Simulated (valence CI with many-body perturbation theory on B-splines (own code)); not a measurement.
Es XIX: magnetic and hyperfine properties of the levels

Computed by configuration interaction combined with many-body perturbation theory (CI+MBPT): three valence electrons over a frozen Dirac-Fock core [Xe] 4f14 5d10, a basis of 8 s, 8 p, 9 d, 9 f, 6 g, 3 h, 2 i functions for each j, with the one-electron correlation potential Σ1 (screened to all orders), the two-electron term Σ2, the three-electron term Σ3, Breit, model QED; selected single and double excitations, second order for the rest (own B-spline code, finite nucleus).

No measured spectrum was set against this ion. As an estimate, terms of the open shell hold to a few per cent of their energy, and close levels can change places; configurations with another count of f electrons can be misplaced by thousands of cm⁻¹. Core correlation moves these levels by up to 15000 cm⁻¹, and in measured spectra 5 to 20 % of such shifts remained as error; rates that hang on mixing are uncertain with them.

A/g_I is the dipole constant over the nuclear g factor μ/I (μ in nuclear magnetons, uniformly magnetised nucleus), B/Q the quadrupole constant per barn. Both hold the static response of the core; the bare values leave it out. Large factors of s and p1/2 electrons are usually good to 5 to 10 %; those of open d and f shells near neutrality can be off by tens of per cent, and small factors of p3/2, d and f electrons come from cancelling terms and can be off by a factor of two or in sign, in half-filled shells by more. B is blank for J = 1/2, where it vanishes, and for nearly pure S terms. Energies count from the lowest level.

Levels are named by their leading jj configuration (3d3/2^4 stands for four electrons in 3d with j = 3/2), which in mixed levels can hold well under half, so a name can repeat and another be missing. Letters in brackets count levels of one name in rising energy.

```
                      Level  E (cm⁻¹)      g  A/g_I (MHz)  A/g_I bare  B/Q (MHz/b)  B/Q bare
         (5f5/2 6s^2) J=5/2         0  0.855         1820        2050         3650      2760
         (5f7/2 6s^2) J=7/2     23552  1.142         1240        1620         4320      3000
         (6s^2 6p1/2) J=1/2     54498  0.664       214000      202000                       
         (5f5/2^2 6s) J=7/2    178300  0.691       -65200      -61400         2940      2190
         (5f5/2^2 6s) J=9/2    184580  0.985        53100       50400         2920      2150
         (5f5/2^2 6s) J=3/2    187900  0.468      -119000     -113000        -1080      -755
         (5f5/2^2 6s) J=5/2    192660  1.047        91900       86700        -1400      -990
(5f5/2 5f7/2 6s) J=11/2 [a]    201660  1.128        47800       45500         3720      2550
 (5f5/2 5f7/2 6s) J=9/2 [a]    205250  1.127        26900       26000         1320       837
 (5f5/2 5f7/2 6s) J=7/2 [a]    205450  1.184        41000       39300         -547      -504
 (5f5/2 5f7/2 6s) J=9/2 [b]    213280  1.014         5910        5950         2450      1750
 (5f5/2 5f7/2 6s) J=7/2 [b]    215230  0.969       -26100      -24200          333       289
 (5f5/2 5f7/2 6s) J=5/2 [a]    215230  1.032       -26000      -24000         -936      -734
        (5f7/2^2 6s) J=13/2    215540  1.210        47800       45800         4930      3300
         (5f5/2^2 6s) J=1/2    218120  2.487       511000      485000                       
 (5f5/2 6s 6p1/2) J=5/2 [a]    224760  0.781       -13300      -12400         1940      1290
 (5f5/2 5f7/2 6s) J=3/2 [a]    226220  1.331         6380        6820         1280       848
 (5f5/2 5f7/2 6s) J=5/2 [b]    227200  1.195        73600       70000        -1450     -1110
(5f5/2 5f7/2 6s) J=11/2 [b]    228530  1.015       -39000      -36100         6010      4190
         (5f7/2^2 6s) J=9/2    232490  1.192        68100       64500          199       211
 (5f5/2 5f7/2 6s) J=3/2 [b]    233020  1.217        54300       51600         -810      -552
    (5f5/2 5f7/2 6s) J=13/2    239980  1.095        48300       45800         7680      5480
     (5f5/2 6s 6p1/2) J=7/2    240890  1.035        79700       75400        -2860     -3160
         (5f7/2^2 6s) J=7/2    242840  1.074       -31900      -29400        -1280     -1160
        (5f7/2^2 6s) J=11/2    244160  1.000       -43500      -40700         6190      4370
     (5f5/2 5f7/2 6s) J=1/2    244380  0.919       -99400      -94600                       
 (5f5/2 6s 6p1/2) J=5/2 [b]    245800  1.178        90300       85600         3280      2980
     (5f5/2 6s 6p1/2) J=3/2    247290  0.698      -150000     -141000         -896     -1160
         (5f7/2^2 6s) J=5/2    253650  1.237       102000       96300          697       821
 (5f7/2 6s 6p1/2) J=7/2 [a]    253770  1.248        41200       39400         1940       778
         (5f7/2^2 6s) J=3/2    261640  1.173      -111000     -103000        -2230     -1610
     (5f7/2 6s 6p1/2) J=9/2    270030  1.198        91000       86200        -5910     -6490
     (5f7/2 6s 6p1/2) J=5/2    274370  1.032       -99200      -92800         -601     -1350
 (5f7/2 6s 6p1/2) J=7/2 [b]    276900  1.033        -2600       -1920         7250      5770
         (5f7/2^2 6s) J=1/2    284530  1.957       608000      573000                       
         (6s^2 6p3/2) J=3/2    299940  1.333        10700        9250        27400     25000
         (6s 6p1/2^2) J=1/2    317980  2.150       617000      581000                       
            (5f5/2^3) J=9/2    377160  0.782         3110        2540          628       526
            (5f5/2^3) J=3/2    393140  0.777         1330         845         -328      -339
 (5f5/2^2 5f7/2) J=11/2 [a]    395560  0.974         1690        1870         1170       796
```

Run time: the calculation behind this took 3.5 min of wall time on one thread of Arm Neoverse V1. The host was shared with other jobs, which can slow a run.
